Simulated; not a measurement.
Values are calculated unless marked as measured or tabulated.
Question: The lawrencium ion Lr3+, [Rn] 5f14. Level of theory: non-relativistic Kohn-Sham, exchange-only LDA, spin-polarised, spherical densities, point nucleus (a radial shooting solver on a logarithmic mesh with Libxc functionals). Every spin shell is full or empty, so the densities are truly spherical. Functionals are evaluated on that one density, not self-consistently. Rank these exchange functionals by their error against the exact value of the orbitals, and give that value: LDA, PW91, OPTX, B86b, TPSS, r2SCAN, MS2, TASK.

Answer: Exact: -519.140 hartree. From best to worst, with 100 (|E| - |E exact|)/|E exact| (equal figures are ties): B86b +0.01, PW91 +0.06, r2SCAN -0.22, TPSS -0.46, MS2 -0.66, TASK -1.61, OPTX +2.22, LDA -3.36.

Cost: the calculation behind this took 0.36 s (wall time) on one thread (processor not recorded).
